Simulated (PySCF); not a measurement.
CH4BF2N, closed shell: at the start structure of a reaction step.

The script, run.py:

```python
import json, numpy as np
from pyscf import gto, scf, dft, mp, cc
EV, BOHR = 27.211386245988, 0.529177210903
mol = gto.M(atom="""
B -0.611799 -1.075292 -0.006767
H 0.411833 -1.687506 -0.252777
F -1.577323 -1.132615 -0.987764
F -1.123028 -1.276519 1.256809
N -0.160803 0.511225 0.003063
C 1.003747 0.941821 -0.205213
H -0.889284 1.195627 0.192539
H 1.240976 2.002446 -0.186371
H 1.785609 0.215040 -0.408717
""", basis="sto-3g", charge=0, spin=0, max_memory=8670, verbose=0)
def mean_field(mol, dm=None):
    mf = scf.RHF(mol).density_fit()
    mf.conv_tol = 1e-9
    mf.kernel(dm0=dm)
    if not mf.converged: mf = mf.newton().run(mf.mo_coeff, mf.mo_occ)
    assert mf.converged
    return mf
def d4(mol):
    return 0.0, np.zeros((9, 3))
def energy_and_gradient(mol, dm=None):
    mf = mean_field(mol, dm); e, g = d4(mol)
    return mf, (mf.e_tot + e) * EV, (mf.nuc_grad_method().kernel()[:9] + g) * EV / BOHR
out = {}
mf = mean_field(mol); e = d4(mol)[0]
out.update(energy=(mf.e_tot + e) * EV, converged=True, dispersion=e * EV)
out['s2'] = mf.spin_square()[0]; out['nelec'] = mol.nelec
print(f"Total energy {out['energy']:.6f} eV, <S^2> {out['s2']:.4f}")
json.dump(out, open("out.json", "w"), default=float)
```

Command:

```bash
OMP_NUM_THREADS=4 python run.py
```

It printed (PySCF 2.14):

```
Total energy -8543.536633 eV, <S^2> 0.0000
```

The run took about 0.6 s on 4 CPU threads of an Arm Neoverse V2 (shared host).
